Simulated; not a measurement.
Relaxation of CH$_{2}$F$_{2}$Mg (6 atoms, charge 0, multiplicity 1), to a largest force component of 0.015 eV/Å in at most 40 steps.

All numbers below come from an electronic-structure code, RKS PBE-D4/def2-SVP.

```xyz
6
Properties=species:S:1:pos:R:3
F -1.244 1.318 0.141
C -0.060 0.623 0.087
Mg -0.547 -1.376 -0.246
F -1.561 -1.977 1.001
H 0.536 1.034 -0.731
H 0.451 0.752 1.044
```

**Question.** Where does it end, and by what steps?

**Answer.** The run converged. After 18 steps the energy has fallen by 0.812 eV; Mg3 moved furthest, 0.78 Å. Joined: F1–Mg3 (2.81 → 2.09 Å).

| step | energy less start (eV) | largest force component (eV/Å) | accepted |
| --- | --- | --- | --- |
| 0 | 0.0000 | 1.168 | yes |
| 1 | -0.3400 | 0.676 | yes |
| 2 | -0.5137 | 0.518 | yes |
| 3 | -0.6287 | 0.546 | yes |
| 4 | -0.7333 | 0.349 | yes |
| 5 | -0.7454 | 0.521 | yes |
| 6 | -0.7590 | 0.166 | yes |
| 7 | -0.7612 | 0.028 | yes |
| 8 | -0.7614 | 0.027 | yes |
| 9 | -0.7617 | 0.037 | yes |
| 10 | -0.7637 | 0.183 | yes |
| 11 | -0.7718 | 0.412 | yes |
| 12 | -0.7952 | 0.374 | yes |
| 13 | -0.7469 | 1.202 | no |
| 14 | -0.8098 | 0.168 | yes |
| 15 | -0.8104 | 0.198 | yes |
| 16 | -0.8121 | 0.022 | yes |
| 17 | -0.8121 | 0.026 | yes |
| 18 | -0.8121 | 0.006 | yes |

```xyz
6
Properties=species:S:1:pos:R:3
F -1.261 0.980 0.160
C 0.240 0.665 0.101
Mg -0.873 -1.058 0.383
F -1.803 -2.552 0.625
H 0.578 1.061 -0.878
H 0.693 1.278 0.906
```

Whether the end is a true minimum wasn't checked by a vibrational analysis.

Run time: 55 s on 1 thread of Intel(R) Xeon(R) Processor @ 2.70GHz, with other jobs on the host, peak memory 0.15 GiB.
